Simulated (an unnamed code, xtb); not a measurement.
## Ranking isomers of CH6FGeNO

8 gas-phase structures of CH6FGeNO, found in a search over its isomers (lower ones may exist). Each was relaxed with GFN2-xTB; where two conformers were screened, the lower at r2SCAN-D4/def2-SVP is listed:

A. a singlet given by its coordinates
B. `OC[NH][GeH2][F]`, a singlet
C. `C[O][Ge@H]([NH2])[F]`, a singlet
D. `NC[O][GeH2][F]`, a singlet
E. `[CH3][Ge@]([NH2])([OH])[F]`, a singlet
F. `N[CH2][Ge@H]([OH])[F]`, a singlet
G. `C[NH][Ge@H]([OH])[F]`, a singlet
H. a singlet given by its coordinates

A (Å):

```xyz
11

C     0.4631    0.8273   -0.2973
F    -1.4258   -2.9014   -0.1570
Ge   -0.7608   -1.9186    1.3203
N    -0.3365   -0.3672   -0.5205
O     0.8774   -2.6244    1.2510
H     1.3761    0.5412    0.2232
H    -0.0929    1.5161    0.3369
H     0.7309    1.3416   -1.2265
H    -1.2212   -0.1432   -0.9646
H     0.1478   -1.0160   -1.1333
H     1.0551   -3.2991    0.5994
```

Close contacts (Å): C1–N4 1.45, F2–Ge3 1.89, Ge3–N4 2.44, Ge3–O5 1.79, C1–H6 1.09, C1–H7 1.09, C1–H8 1.10, N4–H9 1.02, N4–H10 1.02, O5–H11 0.95.

H (Å):

```xyz
11

C    -1.0411    0.3445   -0.5605
F     0.7522    2.5045    0.0521
Ge   -1.0982    2.3141    0.2235
N    -1.3618   -0.6205    0.5121
O    -0.5580    1.2547    2.1264
H    -2.3671   -0.6424    0.6557
H    -1.0751   -1.5626    0.2593
H    -0.0203    0.1466   -0.8949
H    -1.6963    0.2172   -1.4327
H     0.3986    1.3615    2.1086
H    -0.7572    0.3579    1.7151
```

Close contacts (Å): C1–Ge3 2.12, C1–N4 1.48, F2–Ge3 1.87, Ge3–O5 2.24, C1–H8 1.09, C1–H9 1.10, N4–H6 1.02, N4–H7 1.02, O5–H10 0.96, O5–H11 1.01.

Task: Estimate their order in r2SCAN-D4/def2-SVP energy at these geometries, lowest first.

Result: Calculated order at r2SCAN-D4/def2-SVP: E (0.000), A (0.602), G (0.783), C (0.918), F (1.167), D (1.381), H (1.566), B (1.771) eV.

Energies above the lowest of each column, in eV; the last columns are at PBE0-D3(BJ)/def2-SVP geometries and were run for some of them only (a dash: not run or not comparable):

```
structure  GFN2-xTB  HF/STO-3G  r2SCAN-D4/def2-SVP  PBE0-D3(BJ)/def2-SVP  CCSD(T)/def2-SVP + ΔMP2/def2-TZVPP
        E     1.418      0.000               0.000                 0.000                               0.000
        A     0.000      2.126               0.602                     –                                   –
        G     1.464      0.521               0.783                 0.745                               0.916
        C     1.825      0.330               0.918                 0.935                               1.092
        F     2.074      1.260               1.167                     –                                   –
        D     1.943      0.949               1.381                     –                                   –
        H     1.694      2.799               1.566                     –                                   –
        B     2.238      1.160               1.771                     –                                   –
```

CCSD(T)/def2-SVP + ΔMP2/def2-TZVPP puts E lowest of those it was run on; GFN2-xTB picks A. Some further structures that were screened fall inside this span and aren't listed. Flexible structures stand in one conformer each, not always the lowest. Frequencies (PBE0-D3(BJ)/def2-SVP) were run for C, E, G alone. The ΔMP2 step shifts differences by up to 0.208 eV, which makes them less sure. ΔMP2 is the change of the MP2 energy from the smaller to the larger basis.

Over these structures GFN2-xTB departs from r2SCAN-D4/def2-SVP by 0.421 eV on average once a common shift is removed. The r2SCAN-D4/def2-SVP energy: about 6 s on a shared host (unnamed code).

Hardware used for the timed runs behind this: 2 threads of AMD EPYC (Zen 3). The machines were shared, and the unnamed code was a development build.
